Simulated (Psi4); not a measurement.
trans-1,3-butadiene (C4H6), singlet, geometry from GFN2-xTB. Base run: CAM-B3LYP/6-311++G** (Psi4).

Here is a job for Psi4.
```
memory 2 GB

molecule mol {
0 1
  C     0.600984    1.729885    0.006604
  C     0.601825    0.401396    0.004979
  C    -0.601825   -0.401396   -0.004979
  C    -0.600984   -1.729885   -0.006604
  H     1.512320    2.302754    0.014100
  H    -0.318292    2.292931    0.000444
  H     1.537142   -0.143656    0.011281
  H    -1.537142    0.143656   -0.011281
  H     0.318292   -2.292931   -0.000444
  H    -1.512320   -2.302754   -0.014100
}

set basis 6-311++g**
set reference rks

energy('cam-b3lyp')
print_variables()
```

Each row names what was changed in the base input (with any setting that the change needs).

| change | ΔE vs base (mEh) | basis functions | orbitals kept | SCF cycles |
|---|---|---|---|---|
| base | 0.000 | 130 | 130 | 7 |
| s_tolerance = 1e-6 (with s_orthogonalization canonical) | 0.000 | 130 | 130 | 7 |
| s_orthogonalization = symmetric | 0.000 | 130 | 130 | 7 |
| s_tolerance = 1e-4 (with s_orthogonalization canonical) | 0.031 | 130 | 128 | 7 |
| puream = off | -2.046 | 134 | 134 | 7 |
| s_orthogonalization = partialcholesky | 0.000 | 130 | 130 | 7 |
| s_tolerance = 1e-5 (with s_orthogonalization canonical) | 0.000 | 130 | 130 | 7 |
| s_tolerance = 1e-2 (with s_orthogonalization canonical) | 0.821 | 130 | 117 | 8 |
| s_tolerance = 1e-3 (with s_orthogonalization canonical) | 0.055 | 130 | 125 | 7 |
